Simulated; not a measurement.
`C[SiH](O)[GaH2]` + `C=N` → `C=N[SiH](O)[GaH2]` + CH₄  (ligand exchange at the Si–C bond)

Isolated molecules relaxed with PBE0-D4/def2-TZVP; ΔE leaves out vibrations. CCSD(T)/CBS is the MP2 limit (def2-TZVPP, def2-QZVPP) plus CCSD(T) − MP2 in def2-TZVPP, frozen cores. This one scheme is used for every species. Functionals use def2-TZVPP. B3LYP here is the variant with VWN-RPA as its local correlation; programs differ in this. For Ga outer-core shells are correlated without core-valence functions, which leaves a few kJ/mol of doubt a bond. Scalar relativity is left out up to krypton. Each species was taken in one conformer, which may not be the lowest.

```
       level  ΔE (eV)
     PBE0-D4    -0.54
     ωB97X-V    -0.54
       B3LYP    -0.58
HF/CBS(def2)    -0.61
```

(1) What does CCSD(T)/CBS give? (Best estimate.)

Largest T1 diagnostic among the species: 0.014.

Results:

(1) The calculation gave: -0.55 eV. The listed levels differ from it by 0.01, 0.01, -0.03, -0.06 eV.

At CCSD(T), def2-SVP lies +0.04 eV from the extrapolated value and def2-TZVPP +0.01 eV. Leaving LDA and LC-ωPBE aside and taking each functional with its dispersion term where it has one, the values, not all of them listed here, spread over 0.09 eV, from BLYP-D4 to PBE0-D4. LDA lies −0.04 eV from PBE without D4.

CCSD(T)/CBS has its own doubt, a few kJ/mol and more with outer-core shells, so smaller differences from it don't rank the levels.

Wall-clock times of runs on species here (5 to 11 atoms): BLYP-D4/def2-TZVPP single point (4 runs), 0.25 to 4 s each on 2 threads; PBE0-D4/def2-TZVP vibrational analysis (4 runs), 1.7 s to 4.6 min each on 2 threads, plus one NVIDIA H100 GPU for one of the runs. They ran on AMD EPYC 7R13 or Arm Neoverse V1 (where recorded). Some hosts and some GPUs were shared with other jobs. The program was a development build.
